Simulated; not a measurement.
`C/C=[N]\[InH][CH3]` at its PBE0-D4/def2-TZVP geometry, where that method's forces vanish. Total charge 0; spin multiplicity 1. In takes the def2 core potential.

| atom | x (Å) | y (Å) | z (Å) |
| --- | --- | --- | --- |
| C1 | -1.847 | 0.988 | 1.032 |
| C2 | -0.496 | 0.715 | 1.626 |
| N3 | 0.577 | 0.474 | 1.032 |
| In4 | 1.288 | 0.270 | -0.868 |
| C5 | 1.387 | -1.752 | -1.578 |
| H6 | -2.211 | 1.970 | 1.353 |
| H7 | -1.810 | 0.959 | -0.060 |
| H8 | -2.574 | 0.251 | 1.388 |
| H9 | -0.497 | 0.741 | 2.733 |
| H10 | 1.973 | 1.698 | -1.536 |
| H11 | 2.416 | -2.023 | -1.817 |
| H12 | 0.790 | -1.858 | -2.486 |
| H13 | 1.002 | -2.433 | -0.819 |

Problem. For each bond, give half the difference of the two atoms' forces along it (eV/Å; positive pushes the atoms apart) under PBE-D4, r2SCAN-D4, B3LYP-D4, ωB97M-V in def2-TZVPP. (Estimate.)

Solution. The calculation gave: 
| bond | length (Å) | PBE-D4 | r2SCAN-D4 | B3LYP-D4 | ωB97M-V |
| --- | --- | --- | --- | --- | --- |
| C1–C2 | 1.501 | -0.18 | 0.01 | 0.17 | 0.22 |
| C1–H6 | 1.095 | 0.11 | -0.02 | -0.06 | -0.09 |
| C1–H7 | 1.092 | 0.11 | -0.02 | -0.06 | -0.07 |
| C1–H8 | 1.095 | 0.11 | -0.02 | -0.06 | -0.09 |
| C2–N3 | 1.249 | 0.58 | 0.22 | 0.00 | 0.05 |
| C2–H9 | 1.107 | 0.01 | -0.05 | -0.14 | -0.19 |
| N3–In4 | 2.039 | -0.06 | -0.02 | 0.13 | -0.01 |
| In4–C5 | 2.145 | 0.02 | 0.05 | 0.20 | 0.00 |
| In4–H10 | 1.719 | -0.01 | -0.07 | -0.07 | -0.09 |
| C5–H11 | 1.091 | 0.08 | -0.03 | -0.09 | -0.04 |
| C5–H12 | 1.092 | 0.11 | -0.01 | -0.08 | -0.05 |
| C5–H13 | 1.090 | 0.08 | -0.03 | -0.09 | -0.04 |

B3LYP here is the variant with VWN-RPA as its local correlation; programs differ in this.

All numbers were calculated with an electronic-structure code.

Wall-clock times of runs on this molecule (13 atoms): PBE-D4/def2-TZVPP single point, 2.3 s; PBE0-D4/def2-TZVPP single point, 2.6 s; B3LYP-D4/def2-TZVPP single point, 4 s; B97M-V/def2-TZVPP single point, 6 s; PBE0-D4/def2-TZVP relaxation, 91 s; PBE0-D4/def2-TZVP vibrational analysis, 2.6 min. They ran on 4 threads of Intel Xeon 6975P-C. The hosts were shared, and the program was a development build.
